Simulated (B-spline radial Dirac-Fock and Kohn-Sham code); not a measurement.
# Radiative decay of the 3d5/2 hole in Fr⁶⁺

System: the Fr⁶⁺ ion, configuration [Xe] 4f14 5d10 6s2 6p1.

The computed values come from a radial atomic solver: independent-particle radiative and Coulomb Auger rates from relativistic LDA hole-state orbitals, with Dirac-Fock energies.

```csv
line,multipole,energy (eV),width (meV),share (%)
M5-N3,E1,2156.0,3.31,2.89
M5-N6,E1,2738.6,5.37,4.69
M5-N7,E1,2745.9,105,91.8
M5-O3,E1,2853.8,0.711,0.620
```

The listed lines hold 99.9 % of the radiative rate. The radiative width is 0.115 eV in the length form and 0.115 eV in the velocity form; the two differ because the transition energies are not eigenvalue differences of the potential that gave the orbitals.
